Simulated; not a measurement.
All-electron atom: Th XXXI in [Kr] 4d10 4f14 (the NIST ground configuration).

Calculated with a radial shooting solver on a logarithmic mesh with Libxc functionals: Dirac Kohn-Sham, exchange-only PBE, spin-unpolarised, spherical densities, finite nucleus; Fermi nuclear charge, rms radius 5.7848 fm.

Energy parts (eV):
part                   energy
total              -710462.22
kinetic             860658.46
electron-nucleus  -1771845.99
Hartree             212238.58
exchange            -11513.27

Orbitals (lengths in bohr, moments of r in powers of bohr; <r^-3> diverges for s and p1/2; r(90%) holds 90 % of the orbital's charge):
| orbital | occ. | eigenvalue (eV) | <r^-3> | r(90%) | <1/r> | small-component weight |
|---|---|---|---|---|---|---|
| 1s1/2 | 2 | -110545.9 | - | 0.0261 | 117.8 | 1.21e-01 |
| 2s1/2 | 2 | -21176.07 | - | 0.0923 | 29.67 | 2.84e-02 |
| 2p1/2 | 2 | -20458.62 | - | 0.0801 | 29.65 | 2.86e-02 |
| 2p3/2 | 4 | -17021.93 | 32660 | 0.0933 | 22.23 | 2.44e-02 |
| 3s1/2 | 2 | -5924.198 | - | 0.224 | 10.84 | 9.74e-03 |
| 3p1/2 | 2 | -5594.342 | - | 0.216 | 10.76 | 9.71e-03 |
| 3p3/2 | 4 | -4804.518 | 8054 | 0.241 | 8.796 | 8.48e-03 |
| 3d3/2 | 4 | -4272.088 | 1432 | 0.215 | 8.701 | 8.37e-03 |
| 3d5/2 | 6 | -4109.464 | 1116 | 0.222 | 8.296 | 8.06e-03 |
| 4s1/2 | 2 | -2084.445 | - | 0.470 | 4.682 | 3.56e-03 |
| 4p1/2 | 2 | -1935.427 | - | 0.473 | 4.580 | 3.47e-03 |
| 4p3/2 | 4 | -1726.965 | 2157 | 0.520 | 3.914 | 3.01e-03 |
| 4d3/2 | 4 | -1486.271 | 361.4 | 0.526 | 3.746 | 2.82e-03 |
| 4d5/2 | 6 | -1446.890 | 275.3 | 0.539 | 3.607 | 2.71e-03 |
| 4f5/2 | 6 | -1131.286 | 68.72 | 0.538 | 3.364 | 2.40e-03 |
| 4f7/2 | 8 | -1120.817 | 64.67 | 0.544 | 3.314 | 2.35e-03 |

The highest occupied level is 4f7/2 at -1120.8 eV. Summed over all electrons, <r^2> = 5.094 bohr^2, which gives a Langevin (diamagnetic) susceptibility term of -4.03 x 10^-6 cm^3/mol. The electron density at the nucleus is 5.205e+06 e/bohr^3. For comparison, the ionisation energy in NIST's Atomic Spectra Database is 1090 eV (theoretical). In exact Kohn-Sham theory the highest level is minus the ionisation energy, but local and semilocal functionals leave it too shallow, through self-interaction and a potential that decays too fast; potentials with the right tail come closer.

Run time: the run behind this took 0.1 s (wall time) on one thread (processor not recorded).
